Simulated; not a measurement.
Results of a calculation; reference values are marked as such.
All-electron atom: the xenon ion Xe3+ in [Kr] 4d10 5s2 5p2 5d1 (not the ground configuration).

Code: a radial shooting solver on a logarithmic mesh with Libxc functionals. Model: scalar-relativistic Kohn-Sham, r2SCAN, spin-polarised, spherical densities, finite nucleus; open shells are filled with parallel spins first (spin-orbit coupling, left out, can overturn this in heavy ions); meta-GGA in the generalised Kohn-Sham scheme; Fermi nuclear charge, rms radius 4.7859 fm.

Energy parts (hartree):
total: -7445.00890
kinetic: 7829.31949
electron-nucleus: -17951.59249
Hartree: 2863.28005
exchange-correlation: -186.01596

Orbitals (lengths in bohr, moments of r in powers of bohr; <r^-3> diverges for s and p1/2):
| orbital | occ. | eigenvalue (hartree) | <r^-3> | <r^4> |
|---|---|---|---|---|
| 1s up | 1 | -1266.694 | - | 2.439e-06 |
| 1s down | 1 | -1266.688 | - | 2.438e-06 |
| 2s up | 1 | -198.9204 | - | 0.0004124 |
| 2s down | 1 | -198.9175 | - | 0.0004124 |
| 2p up | 3 | -178.5153 | 6171 | 0.0002993 |
| 2p down | 3 | -178.5101 | 6171 | 0.0002992 |
| 3s up | 1 | -42.01037 | - | 0.01736 |
| 3s down | 1 | -42.00711 | - | 0.01735 |
| 3p up | 3 | -35.37799 | 1196 | 0.01826 |
| 3p down | 3 | -35.37339 | 1196 | 0.01825 |
| 3d up | 5 | -25.55667 | 163.9 | 0.01584 |
| 3d down | 5 | -25.55102 | 163.9 | 0.01584 |
| 4s up | 1 | -8.76858 | - | 0.4924 |
| 4s down | 1 | -8.75600 | - | 0.4931 |
| 4p up | 3 | -6.65481 | 236.5 | 0.6681 |
| 4p down | 3 | -6.64358 | 235.9 | 0.6654 |
| 4d up | 5 | -3.56036 | 25.37 | 1.326 |
| 4d down | 5 | -3.54497 | 25.47 | 1.279 |
| 5s up | 1 | -1.97884 | - | 17.01 |
| 5s down | 1 | -1.85686 | - | 16.13 |
| 5p up | 2 | -1.47327 | 32.98 | 28.85 |
| 5p down | 0 | -1.33086 | 35.69 | 26.17 |
| 5d up | 1 | -0.80568 | 2.758 | 95.30 |
| 6s up | 0 | -0.68555 | - | 335.0 |
| 4f up | 0 | -0.62772 | 1.322 | 46.20 |
| 5d down | 0 | -0.60146 | 3.456 | 65.97 |
| 4f down | 0 | -0.52106 | 1.818 | 17.44 |

The highest occupied level is 5d up at -21.924 eV. The configuration is held as typed, so some empty levels lie below it. Spin moment in Bohr magnetons: 3. The spin density at the nucleus is -5.534 e/bohr^3 (1s -0.734, 2s 0.113, 3s 0.492, 4s 1.739, 5s -7.144). The electron density at the nucleus is 2.805e+05 e/bohr^3 (large components only). The density falls to 0.001 e/bohr^3 at r = 3.92 bohr. Summed over all electrons, <r^2> = 39.47 bohr^2, which gives a Langevin (diamagnetic) susceptibility term of -31.3 x 10^-6 cm^3/mol.

The run behind this needed 0.17 s (wall time) on one thread (processor not recorded).
